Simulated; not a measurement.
Cartesian coordinates in Å:
```
C 0.829 -0.904 1.691
O 0.751 0.092 0.685
C 2.029 0.452 0.187
Ga -0.730 -0.327 -0.870
C -0.566 1.370 -1.887
C -2.313 -0.568 0.302
H 1.447 -0.545 2.519
H 1.255 -1.828 1.286
H -0.184 -1.090 2.041
H 1.880 1.244 -0.545
H 2.512 -0.406 -0.292
H 2.655 0.818 1.006
H 0.033 -1.618 -1.405
H 0.342 1.426 -2.492
H -1.415 1.467 -2.571
H -0.595 2.235 -1.219
H -2.316 -1.522 0.835
H -3.223 -0.535 -0.305
H -2.389 0.241 1.034
```

The species carries charge 0 and has multiplicity 1.

List the B3LYP/def2-TZVPP orbital energies in eV. (Estimate.)

Computed: Occupied: -10136.26, -1248.02, -1105.27, -1105.17, -1105.16, -522.15, -278.65, -278.65, -275.57, -275.56, -148.08, -101.53, -101.28, -101.26, -29.62, -21.40, -21.26, -21.23, -21.16, -21.13, -20.62, -18.37, -17.99, -17.64, -14.35, -14.06, -13.90, -11.68, -11.23, -11.08, -10.40, -10.25, -10.10, -9.97, -9.66, -8.52, -6.95, -6.81. Lowest empty: 0.44, 0.77, 1.16, 1.25, 1.86, 2.27, 2.35, 2.80.

B3LYP here is the variant with VWN-RPA as its local correlation; programs differ in this.
